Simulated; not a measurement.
Effect of the nuclear size on the einsteinium ion Es+, [Rn] 5f11 7s1. Calculated with a radial shooting solver on a logarithmic mesh with Libxc functionals: Dirac Kohn-Sham, relativistic LDA (MacDonald-Vosko exchange, VWN5 correlation), spin-unpolarised, spherical densities, finite nucleus; open shells fill j = l - 1/2 first; Fermi nuclear charge, rms radius 5.85 fm. The rms radius is varied about that value; shifts are against it.

| rms radius (fm) | total energy shift (eV) | density at nucleus (e/bohr^3) | 1s1/2 shift (meV) | 2s1/2 shift (meV) | 5p1/2 shift (meV) | 6s1/2 shift (meV) | 6p1/2 shift (meV) | 7s1/2 shift (meV) | 7p1/2 (empty) shift (meV) |
|---|---|---|---|---|---|---|---|---|---|
| 4.8267 | -230 | 1.251e+07 | -86500 | -15800 | -24.1 | -54.8 | -2.10 | -4.79 | 0.770 |
| 5.2713 | -132 | 1.178e+07 | -49700 | -9040 | -13.8 | -31.4 | -1.21 | -2.75 | 0.441 |
| 5.8505 | 0 | 1.099e+07 | 0.000 | 0.000 | 0.000 | 0.000 | 0.000 | 0.000 | 0.000 |
| 6.1664 | 74.0 | 1.06e+07 | 27800 | 5050 | 7.78 | 17.6 | 0.682 | 1.54 | -0.246 |
| 6.8977 | 250 | 9.828e+06 | 93900 | 17100 | 26.4 | 59.3 | 2.32 | 5.19 | -0.830 |

Slopes of the eigenvalues against <r^2> in GHz/fm^2, as finite differences over the two radii next to the reference (eigenvalue slopes, not the field-shift constants of lines): 1s1/2 1830000, 2s1/2 333000, 5p1/2 510, 6s1/2 1160, 6p1/2 44.7, 7s1/2 101, 7p1/2 (empty) -16.2.

Run times: 5 timed runs behind this took 0.21 s of wall time each, on one thread (processor not recorded).
